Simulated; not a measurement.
Ne VIII, 3 electrons, occupied as [He] 2s1.

All-electron calculation, non-relativistic Kohn-Sham, LDA (Slater exchange, Perdew-Wang correlation), spin-polarised, spherical densities, point nucleus; open shells are filled with parallel spins first. Program: a radial shooting solver on a logarithmic mesh with Libxc functionals.

Energy parts (hartree):
part                      energy
total                 -101.96740
kinetic                101.79548
electron-nucleus      -213.89277
Hartree                 16.27743
exchange-correlation    -6.14753

Orbitals (lengths in bohr, moments of r in powers of bohr; r(90%) holds 90 % of the orbital's charge):
| orbital | occ. | eigenvalue (hartree) | <r^4> | r(90%) | <1/r> | <r> |
|---|---|---|---|---|---|---|
| 1s up | 1 | -39.75078 | 0.002859 | 0.281 | 9.620 | 0.1575 |
| 1s down | 1 | -39.66475 | 0.002833 | 0.281 | 9.621 | 0.1574 |
| 2s up | 1 | -8.26631 | 0.5052 | 1.05 | 2.148 | 0.6874 |
| 2s down | 0 | -7.88598 | 0.5362 | 1.07 | 2.132 | 0.6943 |

The highest occupied level is 2s up at -224.94 eV. Virial ratio -V/T = 2.00169. The electron density at the nucleus is 617.2 e/bohr^3. The spin density at the nucleus is 29.31 e/bohr^3 (1s 0.15, 2s 29.16), a Fermi contact field of 1.54e+03 T. Summed over all electrons, <r^2> = 0.6184 bohr^2, which gives a Langevin (diamagnetic) susceptibility term of -0.49 x 10^-6 cm^3/mol.

Run time: the calculation behind this took 0.08 s on one thread (processor not recorded).
